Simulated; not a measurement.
Reactions of `[SiH3][C](=S)[GeH3]`.

Isolated molecules relaxed with PBE0-D4/def2-TZVP; ΔE leaves out vibrations. CCSD(T)/CBS is the MP2 limit (def2-TZVPP, def2-QZVPP) plus CCSD(T) − MP2 in def2-TZVPP, frozen cores. This one scheme is used for every species. Functionals use def2-TZVPP. For Ge outer-core shells are correlated without core-valence functions, which leaves a few kJ/mol of doubt a bond. Scalar relativity is left out up to krypton. One conformer a species, not always the lowest.

```json
{"reaction": "`[SiH3][C](=S)[GeH3]` → `[CH2]1[SiH2][S][GeH2]1`", "PBE0-D4 (kJ/mol)": "-286", "ωB97M-V (kJ/mol)": "-274", "B2PLYP (kJ/mol)": "-257", "ωB97X-V (kJ/mol)": "-277", "CCSD(T)/CBS(def2) (kJ/mol)": "-265"}
{"reaction": "`[SiH3][C](=S)[GeH3]` + `N[SiH](F)F` → `F[SiH](F)[NH][GeH3]` + `[SiH3]C=S`", "PBE0-D4 (kJ/mol)": "-18", "ωB97M-V (kJ/mol)": "-23", "B2PLYP (kJ/mol)": "-23", "ωB97X-V (kJ/mol)": "-25", "CCSD(T)/CBS(def2) (kJ/mol)": "-20"}
{"reaction": "`[SiH3][C](=S)[GeH3]` → `C1[SiH2][GeH2][S]1`", "PBE0-D4 (kJ/mol)": "-183", "ωB97M-V (kJ/mol)": "-164", "B2PLYP (kJ/mol)": "-149", "ωB97X-V (kJ/mol)": "-169", "CCSD(T)/CBS(def2) (kJ/mol)": "-156"}
{"reaction": "`[SiH3][C](=S)[GeH3]` + `CC[SiH2]C` → `CC[SiH2][SiH3]` + `C[C](=S)[GeH3]`", "PBE0-D4 (kJ/mol)": "2", "ωB97M-V (kJ/mol)": "18", "B2PLYP (kJ/mol)": "16", "ωB97X-V (kJ/mol)": "9", "CCSD(T)/CBS(def2) (kJ/mol)": "16"}
{"reaction": "`[SiH3][C](=S)[GeH3]` + `C[SiH2]F` → `C[SiH](F)[GeH3]` + `[SiH3]C=S`", "PBE0-D4 (kJ/mol)": "-29", "ωB97M-V (kJ/mol)": "-22", "B2PLYP (kJ/mol)": "-20", "ωB97X-V (kJ/mol)": "-24", "CCSD(T)/CBS(def2) (kJ/mol)": "-18"}
{"reaction": "`[SiH3][C](=S)[GeH3]` + `N=C=O` → `O=C=[N][GeH3]` + `[SiH3]C=S`", "PBE0-D4 (kJ/mol)": "-49", "ωB97M-V (kJ/mol)": "-54", "B2PLYP (kJ/mol)": "-58", "ωB97X-V (kJ/mol)": "-58", "CCSD(T)/CBS(def2) (kJ/mol)": "-50"}
{"reaction": "`[SiH3][C](=S)[GeH3]` → `[SiH3]C=S` + `[GeH2]`", "PBE0-D4 (kJ/mol)": "164", "ωB97M-V (kJ/mol)": "147", "B2PLYP (kJ/mol)": "147", "ωB97X-V (kJ/mol)": "160", "CCSD(T)/CBS(def2) (kJ/mol)": "160"}
{"reaction": "`[SiH3][C](=S)[GeH3]` → `S=[CH][GeH3]` + `[SiH2]`", "PBE0-D4 (kJ/mol)": "245", "ωB97M-V (kJ/mol)": "228", "B2PLYP (kJ/mol)": "228", "ωB97X-V (kJ/mol)": "241", "CCSD(T)/CBS(def2) (kJ/mol)": "236"}
{"reaction": "`[SiH3][C](=S)[GeH3]` + H₂ → `S=[CH][GeH3]` + SiH₄", "PBE0-D4 (kJ/mol)": "-23", "ωB97M-V (kJ/mol)": "-26", "B2PLYP (kJ/mol)": "-30", "ωB97X-V (kJ/mol)": "-29", "CCSD(T)/CBS(def2) (kJ/mol)": "-20"}
{"reaction": "`[SiH3][C](=S)[GeH3]` + `C[SiH](O)S` → `C[SiH](S)O[SiH3]` + `S=[CH][GeH3]`", "PBE0-D4 (kJ/mol)": "-97", "ωB97M-V (kJ/mol)": "-105", "B2PLYP (kJ/mol)": "-107", "ωB97X-V (kJ/mol)": "-107", "CCSD(T)/CBS(def2) (kJ/mol)": "-104"}
```

Largest T1 diagnostic: 0.018, for `N=C=O`.

Wall times of runs on species here (2 to 14 atoms): PBE0-D4/def2-TZVPP single point (20 runs), 0.05 to 6.5 s each on 2 to 4 threads; CCSD(T)/def2-QZVPP single point (7 runs), 0.15 to 28 s each on 2 threads, plus one NVIDIA H100 GPU for 2 of the runs; wB97X-V/def2-TZVPP single point (20 runs), 0.15 to 15 s each on 2 to 4 threads; PBE0-D4/def2-TZVP relaxation (20 runs), 0.15 s to 6.5 min each on 2 to 4 threads; MP2/def2-QZVPP single point (13 runs), 11 to 42 s each on 2 to 4 threads; PBE0-D4/def2-TZVP vibrational analysis (15 runs), 0.15 s to 3.1 min each on 2 to 4 threads. They ran on various AMD EPYC, Arm Neoverse and Intel Xeon processors (where recorded). Some hosts and some GPUs were shared, and the program was a development build.
